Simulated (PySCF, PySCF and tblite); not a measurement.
A run on one conformer of C₆H₁₀S, numbered as in [SH:1][C@@H:2]1[CH2:3][CH:4]=[CH:5][CH2:6][CH2:7]1, from an ensemble study. The sound level was KT3/pcSseg-1 (IEF-PCM, benzene) on GFN2-xTB geometries.

Input:

```
{"job": {"xc": "KT3", "basis": "pcSseg-1", "solvent": "benzene", "scf": {"max_cycle": 5}, "kind": "nmr", "pop": false}, "charge": 0, "multiplicity": 1}
S      2.656885    -0.411921    -0.954589
C      0.863569    -0.121384    -0.708397
C      0.603890     1.265579    -0.136917
C     -0.836173     1.421327     0.251100
C     -1.670648     0.405281     0.391105
C     -1.276796    -1.023603     0.176255
C      0.242342    -1.187497     0.180400
H      2.985106    -0.346061     0.334742
H      0.450493    -0.194221    -1.717786
H      0.878442     2.030921    -0.866835
H      1.231008     1.426259     0.748168
H     -1.166404     2.435246     0.428091
H     -2.702328     0.577361     0.664189
H     -1.684650    -1.364002    -0.781478
H     -1.720414    -1.649457     0.954258
H      0.620444    -1.068607     1.199222
H      0.518234    -2.183191    -0.171439
```

Command: OMP_NUM_THREADS=1 python ens_run.py task.json out

Output:

```
final grid: 132720 points
cycle   1  E = -639.3994392257  dE =  6.637e-01  |g| = 5.200e-01  |ddm| = 3.803e+00
cycle   2  E = -639.3252419090  dE =  7.420e-02  |g| = 7.404e-01  |ddm| = 1.402e+00
cycle   3  E = -639.4759646275  dE = -1.507e-01  |g| = 1.146e-01  |ddm| = 9.186e-01
cycle   4  E = -639.4790539733  dE = -3.089e-03  |g| = 3.082e-02  |ddm| = 1.787e-01
cycle   5  E = -639.4792814217  dE = -2.274e-04  |g| = 8.507e-03  |ddm| = 3.808e-02
SCF not converged, last energy = -639.4792814217
```

**Question.** What is wrong with this calculation?

**Answer.** The setting at fault: too few SCF cycles. The run did not converge.

Timing: 3 timed runs behind this (inputs of 17 atoms; 2 unconverged or failed) lasted 14 s to 5.2 min of wall time each, on one thread of Arm Neoverse N1. The hosts were shared with other jobs, which can slow a run.
